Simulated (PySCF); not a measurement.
Fill in the blanks.

B(SbMe3)Me3, C6H18BSb.
SMILES: `C[B](C)(C)<-[Sb]([CH3])([CH3])[CH3]`

```csv
property,level,value
"rotational constants A, B, C",PBE0-D3(BJ)/def2-SVP,"1.642, 0.862, 0.861 GHz"
dipole moment,wB97X-D/def2-SVPD,3.59 D
HOMO energy,wB97X-D/def2-SVPD,-8.34 eV
LUMO energy,wB97X-D/def2-SVPD,1.79 eV
lowest singlet excitation,TDDFT wB97X-D/def2-SVPD,?
strongest line among the 10 lowest singlet transitions,TDDFT wB97X-D/def2-SVPD,"S4 at 7.20 eV (172 nm, f = 0.553)"
lowest triplet excitation (Tamm–Dancoff),TDA wB97X-D/def2-SVPD,?
static isotropic polarisability,wB97X-D/def2-SVPD,137.6 au
13C chemical shifts (computed TMS as zero) by class,GIAO KT2/pcSseg-1 (def2-TZVP on Sb),"13.2 (3 C), 1.8 (3 C) ppm"
1H chemical shifts (computed TMS as zero) by class,GIAO KT2/pcSseg-1 (def2-TZVP on Sb),?
"isotropic shieldings of nuclei other than C and H, by class",GIAO KT2/pcSseg-1 (def2-TZVP on Sb),86 (1 B) ppm
```

Gas-phase values; electronic properties from PySCF, density fitting. Isolated species at its PBE0-D3(BJ)/def2-SVP geometry, gas phase. Atoms past krypton carry effective core potentials; spin–orbit coupling is left out. Atoms bound to Sb lack the heavy atom's spin–orbit term in their shielding, so their NMR values are less reliable. NMR classes are plain means over equivalent atoms (diastereotopic ones count apart unless rotation or inversion swaps them), as if these changed places fast; in this geometry the members of some classes differ.

Problem. What is the lowest triplet excitation (Tamm–Dancoff)?

Solution. 5.50 eV.

Problem. The 1H chemical shifts (computed TMS as zero) by class?

Solution. 0.63 (9 H), 0.34 (9 H) ppm.

Problem. Give the lowest singlet excitation.

Solution. 6.22 eV (199 nm, f = 0.167 summed over 2 states within 0.01 eV).

The 10 singlets span 6.22 to 7.70 eV, and their oscillator strengths add up to 1.02. No computed singlet falls in the visible range (750 to 380 nm, 1.65 to 3.26 eV); S1 lies 2.96 eV above its blue end. The dipole equals about 12.0 × 10⁻³⁰ C·m (1 D = 3.33564 × 10⁻³⁰ C·m). The vertical singlet–triplet gap S1 − T1 is 0.72 eV (TDDFT singlet less Tamm–Dancoff triplet). The principal polarisabilities are 129.3, 129.3 and 154.1 au; their mean is the isotropic value.

For the TDDFT job (wB97X-D/def2-SVPD), hardware: one thread, Arm Neoverse N1 (aarch64), shared host with 64 logical CPUs at a one-minute load of 37. Cost: 4.8 min wall (with the writing of density and orbital grids), 1.7 GiB resident at most.
